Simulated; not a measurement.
Results at the PBE0-D4/def2-TZVP geometry: LUMO energy (PBE/def2-TZVPP) -2.46 eV; HOMO energy (PBE/def2-TZVPP) -6.02 eV; HOMO–LUMO gap (ωB97M-V/def2-TZVPP) 9.96 eV.

Q: Which molecule gave them?
A. `Cl[SiH2][SiH]1CC1`
B. `CB/C=C/[SiH3]`
C. `O=C[O][SnH3]`
D. `CC1([SiH3])BC1`

A: D. The others give `CB/C=C/[SiH3]`: -2.97, -7.10, 10.36; `O=C[O][SnH3]`: -1.43, -6.73, 11.56; `Cl[SiH2][SiH]1CC1`: -1.51, -5.90, 10.21.

Wall-clock time of a run on species here: PBE0-D4/def2-TZVP vibrational analysis, 2.4 min. It ran on 2 threads of Arm Neoverse V1. Shared host; development build.
